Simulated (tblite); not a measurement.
C₇H₁₂OSSi.
Numbering: `[CH3:1][O:2][C:3]1=[CH:4][C@@H:5]([C:6]([CH3:7])=[S:8])[SiH2:9][CH2:10]1` (hydrogens: H11, H12, H13 on C1; H14 on C4; H15 on C5; H16, H17, H18 on C7; H19, H20 on Si9; H21, H22 on C10)

Computed with GFN2-xTB (tblite), gas phase: L-BFGS steps from a force-field or distance-geometry start until the largest atomic force falls under 0.01 eV/Å.

Step 140: E = -819.3405 eV
```
atom  x, y, z in Å  |  force x, y, z in eV/Å
C1      2.8148   -1.4636    0.2828    0.030  -0.009   0.023
O2      2.4165   -0.1651    0.6396   -0.015   0.055   0.032
C3      1.2325    0.2948    0.1522   -0.002   0.036  -0.023
C4      0.3621   -0.3390   -0.6286   -0.015   0.020  -0.022
C5     -0.8726    0.3970   -1.0655   -0.019   0.005  -0.006
C6     -2.1487   -0.2827   -0.8039   -0.034   0.038  -0.005
C7     -2.2075   -1.1954    0.3707    0.012  -0.045  -0.023
S8     -3.4804    0.0205   -1.7030    0.059  -0.029   0.005
Si9    -0.8404    2.0340   -0.0221    0.003   0.006  -0.027
C10     0.9389    1.7118    0.5665    0.004   0.007   0.033
H11     3.7882   -1.6113    0.7476   -0.004  -0.037  -0.008
H12     2.1110   -2.2146    0.6571    0.001   0.005  -0.016
H13     2.9080   -1.5623   -0.8022    0.001  -0.035  -0.035
H14     0.5078   -1.3415   -1.0007   -0.013   0.015   0.026
H15    -0.8173    0.6557   -2.1265    0.003   0.001  -0.019
H16    -3.2388   -1.3860    0.6558    0.006  -0.027   0.016
H17    -1.6519   -0.7758    1.2090   -0.012  -0.004   0.009
H18    -1.7370   -2.1443    0.1071   -0.026  -0.027   0.027
H19    -1.8087    1.9782    1.0748    0.010   0.030   0.003
H20    -1.0308    3.2140   -0.8585    0.013   0.016  -0.005
H21     1.6701    2.3757    0.1036   -0.014  -0.004  -0.001
H22     1.0737    1.8194    1.6416    0.013  -0.018   0.017
```

Step 141: E = -819.3414 eV
```
atom  x, y, z in Å  |  force x, y, z in eV/Å
C1      2.8102   -1.4644    0.2811   -0.001  -0.013   0.011
O2      2.4177   -0.1632    0.6371   -0.015   0.023   0.022
C3      1.2325    0.2971    0.1527    0.005   0.036  -0.034
C4      0.3630   -0.3361   -0.6294   -0.023   0.021  -0.011
C5     -0.8728    0.3984   -1.0658   -0.006   0.010  -0.012
C6     -2.1459   -0.2877   -0.8070   -0.017   0.063   0.015
C7     -2.2037   -1.1953    0.3710    0.022  -0.061  -0.004
S8     -3.4757    0.0070   -1.7105    0.032  -0.027  -0.012
Si9    -0.8399    2.0364   -0.0225   -0.016  -0.008  -0.017
C10     0.9379    1.7130    0.5691    0.000   0.003   0.026
H11     3.7860   -1.6140    0.7392    0.009  -0.037  -0.001
H12     2.1061   -2.2128    0.6624    0.018   0.025  -0.019
H13     2.8947   -1.5681   -0.8049    0.004  -0.023  -0.013
H14     0.5078   -1.3397   -0.9985   -0.012   0.014   0.016
H15    -0.8181    0.6572   -2.1273    0.007   0.002  -0.011
H16    -3.2347   -1.3850    0.6577    0.004  -0.021   0.024
H17    -1.6451   -0.7733    1.2068   -0.029  -0.010  -0.003
H18    -1.7352   -2.1463    0.1109   -0.023  -0.024   0.024
H19    -1.8065    1.9835    1.0778    0.018   0.028  -0.018
H20    -1.0292    3.2164   -0.8595    0.013   0.013  -0.004
H21     1.6709    2.3783    0.1125   -0.003   0.007  -0.022
H22     1.0697    1.8179    1.6442    0.010  -0.021   0.045
```

Step 142: E = -819.3425 eV
```
atom  x, y, z in Å  |  force x, y, z in eV/Å
C1      2.8054   -1.4648    0.2796   -0.007  -0.015  -0.014
O2      2.4217   -0.1590    0.6295   -0.014   0.001   0.016
C3      1.2339    0.3007    0.1501    0.009   0.038  -0.037
C4      0.3645   -0.3325   -0.6323   -0.021   0.021   0.012
C5     -0.8734    0.4000   -1.0660    0.003   0.017  -0.014
C6     -2.1432   -0.2933   -0.8095   -0.012   0.072   0.030
C7     -2.2005   -1.1968    0.3721    0.008  -0.062  -0.009
S8     -3.4695   -0.0090   -1.7209    0.025  -0.033  -0.005
Si9    -0.8395    2.0396   -0.0223   -0.027  -0.021  -0.006
C10     0.9371    1.7145    0.5727    0.007  -0.004   0.015
H11     3.7844   -1.6174    0.7296    0.006  -0.031   0.004
H12     2.0997   -2.2062    0.6715    0.022   0.023  -0.013
H13     2.8793   -1.5790   -0.8069    0.008  -0.007   0.010
H14     0.5087   -1.3371   -0.9989   -0.012   0.023   0.007
H15    -0.8197    0.6587   -2.1279    0.007   0.007  -0.001
H16    -3.2319   -1.3859    0.6581    0.004  -0.016   0.028
H17    -1.6422   -0.7735    1.2071   -0.031   0.001  -0.004
H18    -1.7334   -2.1498    0.1175   -0.016  -0.026   0.008
H19    -1.8049    1.9940    1.0812    0.027   0.019  -0.041
H20    -1.0249    3.2202   -0.8596    0.013   0.007  -0.005
H21     1.6713    2.3833    0.1239    0.000   0.008  -0.033
H22     1.0668    1.8127    1.6487    0.001  -0.022   0.050
```

Step 143: E = -819.3436 eV
```
atom  x, y, z in Å  |  force x, y, z in eV/Å
C1      2.8046   -1.4648    0.2795   -0.037  -0.008  -0.026
O2      2.4261   -0.1539    0.6216   -0.006  -0.044  -0.003
C3      1.2361    0.3050    0.1459    0.020   0.018  -0.025
C4      0.3644   -0.3289   -0.6335   -0.018   0.011   0.032
C5     -0.8754    0.4020   -1.0634    0.009   0.028  -0.017
C6     -2.1428   -0.2965   -0.8090   -0.004   0.059   0.033
C7     -2.2008   -1.2032    0.3706    0.002  -0.033   0.016
S8     -3.4663   -0.0170   -1.7253    0.006  -0.031  -0.009
Si9    -0.8385    2.0435   -0.0218   -0.031  -0.021   0.005
C10     0.9378    1.7165    0.5739    0.003  -0.009   0.008
H11     3.7839   -1.6208    0.7277    0.001  -0.014   0.005
H12     2.0956   -2.2002    0.6778    0.029   0.032  -0.009
H13     2.8740   -1.5892   -0.8068    0.012   0.012   0.030
H14     0.5050   -1.3346   -0.9983    0.001   0.024   0.002
H15    -0.8221    0.6602   -2.1257    0.000   0.013   0.004
H16    -3.2324   -1.3944    0.6544    0.002  -0.010   0.025
H17    -1.6459   -0.7788    1.2080   -0.033  -0.001  -0.010
H18    -1.7328   -2.1560    0.1198   -0.001  -0.030  -0.012
H19    -1.8024    2.0078    1.0840    0.028   0.009  -0.052
H20    -1.0180    3.2250   -0.8600    0.012  -0.001  -0.005
H21     1.6703    2.3882    0.1277    0.014   0.017  -0.038
H22     1.0692    1.8094    1.6503   -0.008  -0.018   0.046
```

Task: Estimate the geometry and energy of step 144. (The exact step hangs on the optimiser's Hessian estimate; all steps are aligned on step 143, rigid shifts and turns removed.)

Result: E = -819.3443 eV, largest force 0.049 eV/Å
```
atom  x, y, z in Å  |  force x, y, z in eV/Å
C1      2.8052   -1.4645    0.2783   -0.021  -0.002  -0.031
O2      2.4301   -0.1509    0.6152    0.000  -0.048  -0.010
C3      1.2388    0.3080    0.1417    0.017   0.001  -0.003
C4      0.3648   -0.3268   -0.6341   -0.016   0.002   0.038
C5     -0.8765    0.4029   -1.0610    0.003   0.031  -0.013
C6     -2.1429   -0.2980   -0.8075   -0.013   0.030   0.021
C7     -2.2027   -1.2073    0.3714   -0.012  -0.008   0.007
S8     -3.4634   -0.0234   -1.7308    0.017  -0.034   0.012
Si9    -0.8381    2.0452   -0.0210   -0.016  -0.010   0.006
C10     0.9383    1.7173    0.5754    0.014  -0.004   0.002
H11     3.7839   -1.6246    0.7282   -0.022   0.003  -0.005
H12     2.0931   -2.1947    0.6787    0.016   0.016  -0.004
H13     2.8751   -1.5942   -0.8077    0.011   0.018   0.040
H14     0.5028   -1.3327   -0.9995    0.013   0.025   0.003
H15    -0.8231    0.6611   -2.1233   -0.008   0.016   0.004
H16    -3.2350   -1.3999    0.6529    0.005  -0.006   0.014
H17    -1.6529   -0.7815    1.2111   -0.019   0.000  -0.007
H18    -1.7336   -2.1604    0.1234    0.003  -0.016  -0.020
H19    -1.8029    2.0181    1.0832    0.020   0.000  -0.043
H20    -1.0113    3.2278   -0.8596    0.010  -0.008  -0.006
H21     1.6686    2.3923    0.1296    0.011   0.010  -0.023
H22     1.0714    1.8054    1.6527   -0.014  -0.014   0.019
```

The energy changes by -0.0008 eV. The first-order estimate −F·Δx gives -0.0012 eV and the mean of the old and new forces, exact on a quadratic surface, -0.0008 eV. The step makes an angle of 75° with the force vector and moves no atom by more than 0.010 Å.

The cost below is that of the whole relaxation. On one thread, Arm Neoverse N1 (aarch64), shared host, this took 4.2 s of wall time.
